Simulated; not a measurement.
`O=CCC=O` and `O=C[CH2][ZnH]` differ in one atom or group.

PBE0-D4/def2-TZVP geometries, multiplicity 1. Each molecule was computed in one conformer, which needn't be the lowest.

Scalar relativity is left out up to krypton.

| property | `O=CCC=O` |
| --- | --- |
| size of the dipole moment (ωB97M-V/def2-TZVPP) / D | 2.07 |
| LUMO energy (PBE/def2-TZVPP) / eV | -2.74 |
| HOMO energy (B3LYP/def2-TZVPP) / eV | -7.45 |
| HOMO energy (PBE0/def2-TZVPP) / eV | -7.67 |
| size of the dipole moment (B3LYP/def2-TZVPP) / D | 2.04 |
| HOMO–LUMO gap (PBE/def2-TZVPP) / eV | 3.36 |

Question: Give the same properties after the change, and the shifts. (Best estimate.)

Answer: The calculation gave: 
| property | `O=C[CH2][ZnH]` | shift |
| --- | --- | --- |
| size of the dipole moment (ωB97M-V/def2-TZVPP) / D | 3.27 | 1.20 |
| LUMO energy (PBE/def2-TZVPP) / eV | -1.93 | 0.81 |
| HOMO energy (B3LYP/def2-TZVPP) / eV | -6.87 | 0.58 |
| HOMO energy (PBE0/def2-TZVPP) / eV | -7.09 | 0.58 |
| size of the dipole moment (B3LYP/def2-TZVPP) / D | 3.27 | 1.23 |
| HOMO–LUMO gap (PBE/def2-TZVPP) / eV | 3.62 | 0.26 |

Dipoles are sizes alone; their direction can turn.

B3LYP here is the variant with VWN-RPA as its local correlation; programs differ in this.

Positive LUMOs are unbound, so they and the gaps depend on the basis.

Wall-clock times of runs on species here (8 to 9 atoms): PBE0-D4/def2-TZVPP single point (2 runs), 1.2 to 5.5 s each on 2 to 4 threads; PBE0-D4/def2-TZVP vibrational analysis, 5.7 min on 2 threads. The processor was AMD EPYC 9R45 (where recorded). Some hosts were shared, and the program was a development build.
